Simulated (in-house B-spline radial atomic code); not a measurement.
The outermost shell (largest non-relativistic mean radius) with and without relativity; Dirac values are averaged over j. Computed with a B-spline radial code for spherical atoms: non-relativistic Hartree-Fock and Dirac-Hartree-Fock, averages of the configuration (point nuclei without relativity, finite nuclei with it).

For ions that NIST doesn't list, the configuration is carried over from the isoelectronic series.

```json
{"ion": "Sb+", "configuration": "[Kr] 4d10 5s2 5p2", "outermost shell": "5p", "radius non-relativistic (bohr)": "2.7246", "radius Dirac (bohr)": "2.6974", "radius change (%)": "-0.99836", "level non-relativistic (eV)": "-15.680", "level Dirac (eV)": "-15.716", "spin-orbit splitting (eV)": "0.72247"}
{"ion": "Te+", "configuration": "[Kr] 4d10 5s2 5p3", "outermost shell": "5p", "radius non-relativistic (bohr)": "2.5259", "radius Dirac (bohr)": "2.5", "radius change (%)": "-1.0252", "level non-relativistic (eV)": "-17.558", "level Dirac (eV)": "-17.61", "spin-orbit splitting (eV)": "0.95239"}
{"ion": "Sm+", "configuration": "[Xe] 4f6 6s1", "outermost shell": "6s", "radius non-relativistic (bohr)": "4.35", "radius Dirac (bohr)": "4.1401", "radius change (%)": "-4.8234", "level non-relativistic (eV)": "-9.788", "level Dirac (eV)": "-10.292", "spin-orbit splitting (eV)": "-"}
{"ion": "Ho+", "configuration": "[Xe] 4f11 6s1", "outermost shell": "?", "radius non-relativistic (bohr)": "?", "radius Dirac (bohr)": "?", "radius change (%)": "?", "level non-relativistic (eV)": "?", "level Dirac (eV)": "?", "spin-orbit splitting (eV)": "?"}
{"ion": "Os+", "configuration": "[Xe] 4f14 5d6 6s1", "outermost shell": "6s", "radius non-relativistic (bohr)": "3.2576", "radius Dirac (bohr)": "2.9125", "radius change (%)": "-10.594", "level non-relativistic (eV)": "-13.402", "level Dirac (eV)": "-15.419", "spin-orbit splitting (eV)": "-"}
{"ion": "Rn+", "configuration": "[Xe] 4f14 5d10 6s2 6p5", "outermost shell": "?", "radius non-relativistic (bohr)": "?", "radius Dirac (bohr)": "?", "radius change (%)": "?", "level non-relativistic (eV)": "?", "level Dirac (eV)": "?", "spin-orbit splitting (eV)": "?"}
{"ion": "Ra+", "configuration": "[Rn] 7s1", "outermost shell": "?", "radius non-relativistic (bohr)": "?", "radius Dirac (bohr)": "?", "radius change (%)": "?", "level non-relativistic (eV)": "?", "level Dirac (eV)": "?", "spin-orbit splitting (eV)": "?"}
{"ion": "Cf+", "configuration": "[Rn] 5f10 7s1", "outermost shell": "7s", "radius non-relativistic (bohr)": "4.4677", "radius Dirac (bohr)": "3.7971", "radius change (%)": "-15.01", "level non-relativistic (eV)": "-9.553", "level Dirac (eV)": "-11.321", "spin-orbit splitting (eV)": "-"}
{"ion": "Db+", "configuration": "[Rn] 5f14 6d2 7s2", "outermost shell": "7s", "radius non-relativistic (bohr)": "3.6822", "radius Dirac (bohr)": "3.0106", "radius change (%)": "-18.24", "level non-relativistic (eV)": "-12.017", "level Dirac (eV)": "-15.317", "spin-orbit splitting (eV)": "-"}
{"ion": "Fl+", "configuration": "[Rn] 5f14 6d10 7s2 7p1", "outermost shell": "7p", "radius non-relativistic (bohr)": "3.4295", "radius Dirac (bohr)": "3.1717", "radius change (%)": "-7.5182", "level non-relativistic (eV)": "-12.317", "level Dirac (eV)": "-13.181", "spin-orbit splitting (eV)": "5.2775"}
{"ion": "Mc+", "configuration": "[Rn] 5f14 6d10 7s2 7p2", "outermost shell": "7p", "radius non-relativistic (bohr)": "3.1891", "radius Dirac (bohr)": "2.9603", "radius change (%)": "-7.1752", "level non-relativistic (eV)": "-13.797", "level Dirac (eV)": "-14.864", "spin-orbit splitting (eV)": "6.7978"}
{"ion": "Ts+", "configuration": "[Rn] 5f14 6d10 7s2 7p4", "outermost shell": "7p", "radius non-relativistic (bohr)": "2.8333", "radius Dirac (bohr)": "2.6422", "radius change (%)": "-6.7472", "level non-relativistic (eV)": "-16.729", "level Dirac (eV)": "-18.282", "spin-orbit splitting (eV)": "10.233"}
```

**Question.** Fill in the row of Ho+.

**Answer.** outermost shell: 6s; radius non-relativistic (bohr): 4.1422; radius Dirac (bohr): 3.8941; radius change (%): -5.9911; level non-relativistic (eV): -10.269; level Dirac (eV): -10.934.

**Question.** Fill in the row of Rn+.

**Answer.** outermost shell: 6p; radius non-relativistic (bohr): 2.4235; radius Dirac (bohr): 2.3442; radius change (%): -3.2744; level non-relativistic (eV): -19.903; level Dirac (eV): -20.354; spin-orbit splitting (eV): 4.4458.

**Question.** Fill in the row of Ra+.

**Answer.** outermost shell: 7s; radius non-relativistic (bohr): 4.9891; radius Dirac (bohr): 4.5165; radius change (%): -9.4733; level non-relativistic (eV): -8.565; level Dirac (eV): -9.4937.

Run times: 24 timed runs behind this took 0.08 to 3.2 s of wall time each (median 0.78 s), on one thread (processor not recorded).
